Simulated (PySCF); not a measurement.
C4H9FSi, SMILES C[C@H]1C[C@@]1(F)[SiH3]. Heavy atoms are numbered as in [CH3:1][C@H:2]1[CH2:3][C@@:4]1([F:5])[SiH3:6]. Hydrogens are named by the atom that carries them.

The structure is a stationary point at B3LYP-D3(BJ)/def2-SVP. The structure was generated by enumeration; whether it is a known compound was not checked.

Method: PBE/def2-TZVP in PySCF.

ESP charges are fitted to the potential on shells at 1.4 to 2.0 van der Waals radii. Atomic charges (e), one atom of each kind:

| atom | Mulliken | Löwdin | meta-Löwdin | ESP fit | IAO |
|---|---|---|---|---|---|
| C1 (CH3) | -0.35 | -0.29 | -0.35 | -0.58 | -0.43 |
| C2 (CH) | -0.11 | -0.24 | -0.10 | (withheld) | -0.13 |
| C3 (CH2) | -0.26 | -0.20 | -0.26 | -0.47 | -0.32 |
| C4 | 0.19 | -0.44 | 0.07 | 0.21 | 0.02 |
| F5 | -0.20 | 0.14 | -0.30 | (withheld) | -0.31 |
| Si6 (SiH3) | 0.09 | 0.29 | 0.42 | 0.08 | 0.55 |
| H on C1 | 0.12 | 0.13 | 0.12 | (withheld) | 0.15 |
| H on C2 | 0.11 | 0.16 | 0.13 | (withheld) | 0.16 |
| H on C3 | 0.11 | 0.14 | 0.12 | (withheld) | 0.15 |
| H on Si6 | -0.02 | -0.03 | -0.08 | -0.03 | -0.10 |

### Question
Complete the blanks. (Estimate from the structure and the level; the computed values follow.)

### Answer

- C2 (CH), ESP fit: 0.13
- F5, ESP fit: -0.22
- H on C1, ESP fit: 0.15
- H on C2, ESP fit: 0.08
- H on C3, ESP fit: 0.18

### Question
Give the Mayer and Wiberg (Löwdin basis) orders of the bonds. (An estimate is asked for; the answer gives what the named calculation found.)

### Answer

| bond | Mayer | Wiberg |
|---|---|---|
| C1–C2 | 0.98 | 1.27 |
| C2–C3 | 0.99 | 1.22 |
| C2–C4 | 0.92 | 1.17 |
| C3–C4 | 0.93 | 1.21 |
| C4–F5 | 1.02 | 1.60 |
| C4–Si6 | 1.00 | 1.08 |
